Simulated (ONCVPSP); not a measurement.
PBE ONCV dataset for K, non-relativistic all-electron reference.

- Element: potassium (K)
- Generator: ONCVPSP 4.0.1
- Type: optimised norm-conserving Vanderbilt (ONCV)
- Functional: PBE
- Relativity: non-relativistic
- Frozen core: [Ne]
- Valence charge: 9
- Reference configuration: 3s2 3p6 4s1
- Partial waves: 3s+4s: rc 1.85 bohr, ncon 3, nbas 7, qcut 8.5 1/bohr, 2 projectors; 3p: rc 2.10 bohr, ncon 5, nbas 9, qcut 5.8 1/bohr, 2 projectors, debl 2 Ha; d scattering state at 0.17 Ha: rc 1.75 bohr, ncon 4, nbas 7, qcut 5.6 1/bohr, 1 projector
- Local potential: polynomial inside 1.65 bohr (lpopt 5, dvloc0 3 Ha)
- Core correction: none

All-electron outer shells of the reference configuration (PBE, non-relativistic, ld1.x):

```csv
shell,level (eV),outermost node (bohr),outermost maximum (bohr)
2p,-279.93,–,0.26
3s,-35.04,0.48,1.08
3p,-18.85,0.45,1.15
4s,-2.31,1.59,4.18
```

Problem. Estimate the cutoffs (Ha) at which the residual kinetic energy of the hardest occupied pseudo-wave falls to 1 and 0.1 mHa per electron.

Solution. 20 Ha and 24 Ha.

Problem. Does the potential have ghost states?

Solution. No bound ghost flagged; no localised positive-energy state flagged.

Problem. Which valence shell sets the plane-wave cutoff?

Solution. 3s: 20 Ha for 1 mHa per electron, against 14 Ha for 4s.

Problem. Tests: 3s2 3p6 4s0; 3s2 3p6 4s0.5; 3s2 3p6 4s0 4p1; 3s1 3p6 4s1. Which has the largest error in its energy relative to the reference configuration, and how large is it?

Solution. 3s1 3p6 4s1, with -11 meV (all-electron minus pseudo) on +41.67 eV.

The ONCVPSP run behind this needed 2.9 s (wall time) on one thread (processor not recorded).
